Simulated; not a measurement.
The numbers below are computed, except where a source is named.
Ionisation ladder of iridium, from Ir XXIII to Ir XLIV. Each ion is in the ground configuration listed by NIST, and IE = E(next ion) - E(this ion). Level of theory: scalar-relativistic Kohn-Sham, exchange-only LDA, spin-polarised, spherical densities, point nucleus; open shells are filled with parallel spins first (spin-orbit coupling, left out, can overturn this in heavy ions) (a radial shooting solver on a logarithmic mesh with Libxc functionals).

| species | configuration | E (hartree) | IE, Delta-SCF (eV) | -e(HOMO) (eV) | HOMO | IE, NIST (eV) | kind | error (eV) |
|---|---|---|---|---|---|---|---|---|
| Ir XXIII | [Kr] 4d10 4f9 | -17610.9384 | 645.27 | 622.69 | 4f down | 670 | theory | -24.7 |
| Ir XXIV | [Kr] 4d10 4f8 | -17587.2251 | 691.32 | 668.21 | 4f down | 720 | theory | -28.7 |
| Ir XXV | [Kr] 4d10 4f7 | -17561.8197 | 750.67 | 726.60 | 4f up | 770 | theory | -19.3 |
| Ir XXVI | [Kr] 4d10 4f6 | -17534.2330 | 799.76 | 775.16 | 4f up | 820 | theory | -20.2 |
| Ir XXVII | [Kr] 4d10 4f5 | -17504.8423 | 849.92 | 824.80 | 4f up | 870 | theory | -20.1 |
| Ir XXVIII | [Kr] 4d10 4f4 | -17473.6083 | 901.13 | 875.50 | 4f up | 920 | theory | -18.9 |
| Ir XXIX | [Kr] 4d10 4f3 | -17440.4923 | 953.36 | 927.24 | 4f up | 980 | theory | -26.6 |
| Ir XXX | [Kr] 4d10 4f2 | -17405.4569 | 1006.6 | 979.99 | 4f up | 1030 | theory | -23.4 |
| Ir XXXI | [Kr] 4d10 4f1 | -17368.4655 | 1060.8 | 1033.7 | 4f up | 1080 | theory | -19.2 |
| Ir XXXII | [Kr] 4d10 | -17329.4825 | 1337.2 | 1311.8 | 4d | 1331 | theory | +6.2 |
| Ir XXXIII | [Kr] 4d9 | -17280.3430 | 1389.8 | 1364.2 | 4d down | 1381 | theory | +8.8 |
| Ir XXXIV | [Kr] 4d8 | -17229.2678 | 1442.9 | 1417.1 | 4d down | 1436 | theory | +6.9 |
| Ir XXXV | [Kr] 4d7 | -17176.2405 | 1496.5 | 1470.5 | 4d down | 1493 | theory | +3.5 |
| Ir XXXVI | [Kr] 4d6 | -17121.2464 | 1550.3 | 1524.2 | 4d down | 1548 | theory | +2.3 |
| Ir XXXVII | [Kr] 4d5 | -17064.2735 | 1618.8 | 1591.9 | 4d up | 1603 | theory | +15.8 |
| Ir XXXVIII | [Kr] 4d4 | -17004.7827 | 1674.8 | 1647.6 | 4d up | 1684 | theory | -9.2 |
| Ir XXXIX | [Kr] 4d3 | -16943.2358 | 1731.2 | 1703.8 | 4d up | 1739 | theory | -7.8 |
| Ir XL | [Kr] 4d2 | -16879.6168 | 1787.9 | 1760.4 | 4d up | 1801 | theory | -13.1 |
| Ir XLI | [Kr] 4d1 | -16813.9114 | 1845.0 | 1817.3 | 4d up | 1857 | theory | -12.0 |
| Ir XLII | [Kr] | -16746.1079 | 2116.2 | 2089.1 | 4p | 2083 | theory | +33.2 |
| Ir XLIII | [Ar] 3d10 4s2 4p5 | -16668.3389 | 2172.8 | 2145.8 | 4p down | 2139 | theory | +33.8 |
| Ir XLIV | [Ar] 3d10 4s2 4p4 | -16588.4907 | 2228.7 | 2202.2 | 4p down | 2201 | theory | +27.7 |

Reference values: NIST Atomic Spectra Database (exp. = measured, semi-emp. = semi-empirical, theory = theoretical value adopted there). The ionisation energy per charge of the ion left behind rises most, in proportion, at Ir XXXII ([Kr] 4d10), from 34.219 to 41.786 eV. Open shells are spherical and high-spin; term and fine-structure splittings are not resolved. Spin-orbit splitting is averaged out at the scalar-relativistic level.

Time and hardware: 23 timed runs behind this needed 0.16 to 0.21 s of wall time each (median 0.18 s), on one thread (processor not recorded).
